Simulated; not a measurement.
Reactions of C2H6S2 (`CSCS`).

Calculated with an electronic-structure code (gas phase, PBE0-D4/def2-TZVP geometries, no zero-point term in ΔE). CBS: MP2 limit from def2 TZ/QZ plus the TZ coupled-cluster correction, frozen cores. This one scheme is used for every species, atoms too. DFT in def2-TZVPP. Open shells (•) are unrestricted, without spin–orbit coupling. Spin–orbit coupling would lower the free atoms: a little for C, S. Elements past krypton have def2 core potentials. Bonds to Sb are less sure, by a few kJ/mol each and by 10 to 20 or more in all where they break to atoms, as the def2 sets lack core-valence functions. Each species was taken in one conformer, which may not be the lowest.

```tsv
reaction	HF/CBS(def2) (kJ/mol)	ωB97M-V (kJ/mol)	CCSD(T)/CBS(def2) (kJ/mol)
`CSCS` → `[CH2]SC`• + `[SH]`•	170	300	302
`CSCS` + NH₃ → `CSCN` + H₂S	8	17	20
`CSCS` + `NBF` → `CSCB(N)F` + H₂S	-57	-57	-55
`CSCS` + `F[SiH3]` → `F[SiH2]CS` + CH₃SH	-45	-44	-40
`CSCS` → `CCSS`	-30	-30	-29
`CSCS` → `SCCS`	-9	-7	-8
`CSCS` → `[CH2]` (triplet) + `CSS`	260	413	413
`CSCS` → `CSSC`	-27	-27	-26
`CSCS` + `[SbH3]` → `S[CH2][SbH2]` + CH₃SH	-11	-5	-12
`CSCS` → 2 C• + 6 H• + 2 S•	2496	3479	3458
```

Largest T1 diagnostic: 0.018, for `[CH2]SC`•.

Wall-clock times of runs on species here: PBE0-D4/def2-TZVP vibrational analysis (16 runs), 1.9 s to 9.3 min each. They ran on 2 to 4 threads of various AMD EPYC, Arm Neoverse and Intel Xeon processors (where recorded). Some shared hosts; development build.
